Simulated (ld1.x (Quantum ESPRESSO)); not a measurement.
**Fm (Z = 100): ultrasoft pseudisation with LDA (PZ), scalar-relativistic reference atom.**

| Item | Value |
| --- | --- |
| Element | fermium |
| Generator | ld1.x (Quantum ESPRESSO) 7.5 |
| Type | ultrasoft |
| Functional | LDA (PZ) |
| Relativity | scalar-relativistic |
| Frozen core | [Xe] 4f14 5d10 |
| Valence charge | 22 |
| Reference configuration | 5f12 6s2 6p6 6d0 7s2 7p0 |
| Partial waves | 6s (bound): rcut 1.70, rcutus 1.80 bohr; 7s (bound): rcut 1.70, rcutus 1.80 bohr; 6p (bound): rcut 2.10, rcutus 2.45 bohr; 7p (bound, empty): rcut 2.10, rcutus 2.45 bohr; 6d (bound, empty): rcut 2.20, rcutus 2.40 bohr; 6d channel at 3.8 Ry: rcut 2.20, rcutus 2.40 bohr; 5f (bound): rcut 0.85, rcutus 0.95 bohr; 5f channel at 1.65 Ry: rcut 0.85, rcutus 0.95 bohr |
| Local potential | all-electron potential smoothed inside 1.30 bohr (lloc = -1) |
| Core correction | none |
| Augmentation charge | PSQ, inside the norm-conserving radii |

Q: Does the generator finish with these settings?

A: Yes, a potential is produced and its reference levels are reproduced.

Q: Does the potential have ghost states?

A: Ghost state, extra bound levels that the all-electron valence spectrum of the same l lacks: s at -347.8 eV (p not tested). A true bound ghost makes a file unfit for plane-wave use.

Q: Is the overlap operator S = 1 + Σ q|β⟩⟨β| positive definite (Bessel basis up to 400 Ry)?

A: No: its lowest eigenvalue is -0.209, in the p channel, so the generalised eigenproblem breaks down once the basis is large enough.

Its largest configuration-test error is -5.1 meV (5f12 6s2 6p6 6d0 7s1 7p0). Test run stopped at test 2 of 9 (negative rho).

Its overlap operator is not positive definite in a basis up to 400 Ry (lowest eigenvalue p -0.21), so the file is unfit for use: the generalised eigenproblem breaks down once the basis is large enough, and its test numbers describe a broken file.

The run behind this needed 1.5 s on one thread (processor not recorded).
